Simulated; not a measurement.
The numbers below are computed, except where a source is named.
Species: the einsteinium ion Es1.5+. Configuration: [Rn] 5f(up 5.5, down 5.5) 7s(up 0.5, down 0) (fractional occupations, a model configuration).

Level of theory: scalar-relativistic Kohn-Sham, r2SCAN, spin-polarised, spherical densities, finite nucleus; meta-GGA in the generalised Kohn-Sham scheme; Fermi nuclear charge, rms radius 5.85 fm (estimated from 0.836 A^(1/3) + 0.57 fm) (a radial shooting solver on a logarithmic mesh with Libxc functionals).

Energy parts (eV):
part                       energy
total                  -919693.21
kinetic                1117713.27
electron-nucleus      -2360544.68
Hartree                 337832.14
exchange-correlation    -14693.95

Orbitals (lengths in bohr, moments of r in powers of bohr; r(max) is where P^2 peaks; r(90%) holds 90 % of the orbital's charge):
| orbital | occ. | eigenvalue (eV) | <r^2> | r(90%) | r(max) |
|---|---|---|---|---|---|
| 1s up | 1 | -139146.6 | 0.0002114 | 0.0228 | 0.007063 |
| 1s down | 1 | -139146.6 | 0.0002114 | 0.0228 | 0.007063 |
| 2s up | 1 | -26825.20 | 0.003124 | 0.0802 | 0.04295 |
| 2s down | 1 | -26825.20 | 0.003124 | 0.0802 | 0.04295 |
| 2p up | 3 | -21662.16 | 0.002917 | 0.0799 | 0.03756 |
| 2p down | 3 | -21662.16 | 0.002917 | 0.0799 | 0.03756 |
| 3s up | 1 | -6952.311 | 0.02003 | 0.194 | 0.1222 |
| 3s down | 1 | -6952.312 | 0.02003 | 0.194 | 0.1222 |
| 3p up | 3 | -5538.978 | 0.02217 | 0.207 | 0.1268 |
| 3p down | 3 | -5538.980 | 0.02217 | 0.207 | 0.1268 |
| 3d up | 5 | -4445.208 | 0.01862 | 0.195 | 0.1042 |
| 3d down | 5 | -4445.208 | 0.01862 | 0.195 | 0.1042 |
| 4s up | 1 | -1860.615 | 0.09096 | 0.406 | 0.2712 |
| 4s down | 1 | -1860.611 | 0.09096 | 0.406 | 0.2712 |
| 4p up | 3 | -1399.089 | 0.1083 | 0.445 | 0.2933 |
| 4p down | 3 | -1399.083 | 0.1083 | 0.445 | 0.2933 |
| 4d up | 5 | -980.2603 | 0.1173 | 0.471 | 0.2959 |
| 4d down | 5 | -980.2541 | 0.1173 | 0.471 | 0.2959 |
| 4f up | 7 | -554.6588 | 0.1118 | 0.476 | 0.2541 |
| 4f down | 7 | -554.6551 | 0.1118 | 0.476 | 0.2541 |
| 5s up | 1 | -434.0150 | 0.3757 | 0.817 | 0.5545 |
| 5s down | 1 | -434.0166 | 0.3757 | 0.817 | 0.5545 |
| 5p up | 3 | -287.4131 | 0.4828 | 0.931 | 0.6193 |
| 5p down | 3 | -287.4177 | 0.4828 | 0.931 | 0.6193 |
| 5d up | 5 | -144.5475 | 0.6536 | 1.10 | 0.6904 |
| 5d down | 5 | -144.5472 | 0.6536 | 1.10 | 0.6903 |
| 5f up | 5.5 | -15.0043 | 1.638 | 1.86 | 0.8456 |
| 5f down | 5.5 | -14.9647 | 1.618 | 1.85 | 0.8454 |
| 6s up | 1 | -69.7834 | 1.842 | 1.83 | 1.168 |
| 6s down | 1 | -69.7867 | 1.842 | 1.83 | 1.168 |
| 6p up | 3 | -35.8892 | 2.975 | 2.36 | 1.420 |
| 6p down | 3 | -35.8471 | 2.948 | 2.34 | 1.420 |
| 7s up | 0.5 | -12.3669 | 13.27 | 4.96 | 3.049 |
| 7s down | 0 | -11.3812 | 13.16 | 4.95 | 3.019 |

The highest occupied level is 7s up at -12.367 eV. The density falls to 0.001 e/bohr^3 at r = 3.98 bohr. Spin moment in Bohr magnetons: 0.5. The spin density at the nucleus is 168.0 e/bohr^3 (1s 0.7, 2s 0.2, 3s 0.3, 4s -0.2, 5s 0.9, 6s 1.8, 7s 164.2). Summed over all electrons, <r^2> = 60.13 bohr^2, which gives a Langevin (diamagnetic) susceptibility term of -47.6 x 10^-6 cm^3/mol. The electron density at the nucleus is 1.255e+07 e/bohr^3 (large components only).

Timing: the run behind this took 0.45 s of wall time on one thread (processor not recorded).
